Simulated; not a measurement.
Species: Th LIX. Configuration: [Ar] 3d10 4s2 4p2. Calculated with a radial shooting solver on a logarithmic mesh with Libxc functionals: scalar-relativistic Kohn-Sham, PBEsol, spin-polarised, spherical densities, finite nucleus; open shells are filled with parallel spins first (spin-orbit coupling, left out, can overturn this in heavy ions); Fermi nuclear charge, rms radius 5.7848 fm.

Normalised radial functions P(r) = r R(r), r in bohr:

```
   r/bohr * 3p down, o 3d up, + 4s down (the largest magnitude, 2.82, reaches the edge; | marks zero, & curves that meet)
 0.001611                             &   +
 0.002048                             o*   +
 0.002603                             o*   +
 0.003283                             o*    +
 0.004173                             o *   +
 0.005263                             o  *  +
  0.00669                             o   * +
 0.008505                             o    &
  0.01073                             o   +  *
  0.01363                             |o+      *
   0.0172                            +|o          *
  0.02186                         +   |  o          *
  0.02779                      +      |   o           *
  0.03505                    +        |      o        *
  0.04455                    +        |          o *
  0.05664                         +   |     *         o
  0.07142                         *   |  +                 o
   0.0908              *              |         +              o
   0.1145     *                       |            +             o
   0.1456  *                          |        +               o
   0.1851      *                  +   |                  o
   0.2334             + *             |           o
   0.2967        +              *     |    o
   0.3771             +             * | o
   0.4756                     +       &
   0.6046                           + &
   0.7625                             &
   0.9694                             &
```

3p down: eigenvalue -7376.6 eV, 1 radial node at r = 0.0662 bohr, <r> = 0.153 bohr, 90 % of the charge inside 0.228 bohr. 3d up: eigenvalue -6576.4 eV, 0 radial nodes, <r> = 0.138 bohr, 90 % of the charge inside 0.213 bohr. 4s down: eigenvalue -4057.7 eV, 3 radial nodes at r = 0.0160, 0.0661, 0.174 bohr, <r> = 0.297 bohr, 90 % of the charge inside 0.420 bohr.

Timing: the run behind this took 0.16 s (wall time) on one thread (processor not recorded).
